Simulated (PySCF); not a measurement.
An unknown is described by computed data only.

Formula: C5H7F2NOSi.

| Item | Value |
| --- | --- |
| Valence photoelectron | vertical ionisation energy: 10.41 eV [ΔSCF B3LYP/def2-SVPD] |
| Dipole | 3.05 D [B3LYP/def2-SVPD] |
| Polarisability | 88.9 au [B3LYP/def2-SVPD] |
| 13C NMR | chemical shifts (computed TMS as zero) by class: 119.1 (1 C), 112.5 (1 C), 71.1 (1 C), 38.9 (1 C), 38.3 (1 C) ppm [GIAO KT2/pcSseg-1] |
| UV, first state | lowest singlet excitation: 6.69 eV (185 nm, f = 0.008) [TDDFT B3LYP/def2-SVPD] |
| Rotational structure | rotational constants A, B, C: 1.471, 1.056, 0.872 GHz [PBE0-D3(BJ)/def2-SVP] |
| NMR, other nuclei | isotropic shieldings of nuclei other than C and H, by class: -28 (1 N), 279 (1 O), 272 (1 F), 290 (1 F), 352 (1 Si) ppm [GIAO KT2/pcSseg-1] |
| Triplet | lowest triplet excitation (Tamm–Dancoff): 6.06 eV [TDA B3LYP/def2-SVPD] |
| UV, strongest line | among the 10 lowest singlet transitions: S9 at 7.97 eV (156 nm, f = 0.034) [TDDFT B3LYP/def2-SVPD] |

Gas-phase values; electronic properties from PySCF, density fitting. Levels stand in brackets. Isolated species at its PBE0-D3(BJ)/def2-SVP geometry (one conformer only). NMR values are class means; diastereotopic atoms form classes of their own.

**Question.** What is the compound? Reason from the data.

**Answer.** Numbering: `[N:1]#[C:2][C@@:3]1([CH:4]([F:5])[F:6])[CH2:7][CH2:8][O:9][SiH2:10]1`. Its formula, C5H7F2NOSi, gives 3 degrees of unsaturation: 1 ring and 2 π bonds in the structure found. 5 carbons fall into 5 classes; from least to most shielded: CHF2 carbon [C4] (119.1 ppm), nitrile carbon [C2] (112.5 ppm), ring sp3 carbon bound to oxygen [C8] (71.1 ppm), ring CH2 carbon [C7] (38.9 ppm), ring sp3 carbon bound to silicon [C3] (38.3 ppm). The other shieldings belong to: -28 ppm, nitrile nitrogen [N1]; 279 ppm, silyl ether oxygen [O9]; 272 ppm, fluorine of a CF2 group [F6]; 290 ppm, fluorine of a CF2 group [F5]; 352 ppm, oxygen-bound silicon [Si10]. S1 is mainly HOMO→LUMO (weight 0.93); the largest Löwdin shares of the orbital it empties are 0.47 on the silyl ether oxygen, 0.12 on the sp3 carbon bound to oxygen, 0.10 on the oxygen-bound silicon and 0.07 on a methylene hydrogen, of the orbital it fills 0.27 on the oxygen-bound silicon, 0.13 on the nitrile nitrogen, 0.10 on the nitrile carbon and 0.09 on an Si–H hydrogen. The optimised geometry has point group C1 and is an asymmetric top. Structure: `N#C[C@@]1(C(F)F)CCO[SiH2]1`. Computed isomers that give other values at the same levels: `N#C[C@]1(C(F)F)CO[SiH2]C1` (13C chemical shifts (computed TMS as zero) by class: 119.2 (1 C), 113.9 (1 C), 73.3 (1 C), 49.7 (1 C), 19.0 (1 C) ppm); `N#C[Si@@H]1C[C@@H](F)OC[C@H]1F` (13C chemical shifts (computed TMS as zero) by class: 110.2 (1 C), 108.4 (1 C), 81.3 (1 C), 61.9 (1 C), 20.7 (1 C) ppm); `N#C[Si@@H]1C[C@H](F)OC[C@@H]1F` (13C chemical shifts (computed TMS as zero) by class: 109.2 (1 C), 107.4 (1 C), 79.6 (1 C), 61.7 (1 C), 20.7 (1 C) ppm). The assignments are read from this structure; whether some other isomer fits the data as well wasn't checked. The mirror image fits equally.

Wall time of the runs with 17 atoms in the input: KT2/pcSseg-1 NMR shielding (4 runs), 36 to 89 s each; PBE0-D3(BJ)/def2-SVP geometry optimisation, 3.1 min; TDDFT B3LYP/def2-SVPD, 6.4 min. They ran on one thread of various Arm Neoverse and Intel Xeon processors. Each time covers all that its run computed. The hosts were shared with other jobs, which can slow a run.
